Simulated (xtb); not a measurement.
CH2NO, doublet, from a rough starting geometry.

Input for xtb:
```
$ xtb mol.xyz --gfn 2 --uhf 1 --opt vtight --json

# file mol.xyz
5

O     -0.38995625     1.70121884     0.01345766
C     -0.73089989     0.51554467    -0.04413658
N      0.13867218    -0.47501352    -0.10543004
H     -0.11306187    -1.43057337     0.07648099
H      1.16226349    -0.24455953     0.01744816
```

### Question
What does this run give for the total energy at the end of the optimisation, dipole moment?

### Answer

```yaml
total_energy_at_the_end_of_the_optimisation: -10.0619 Eh
dipole_moment: 4.10 D
```
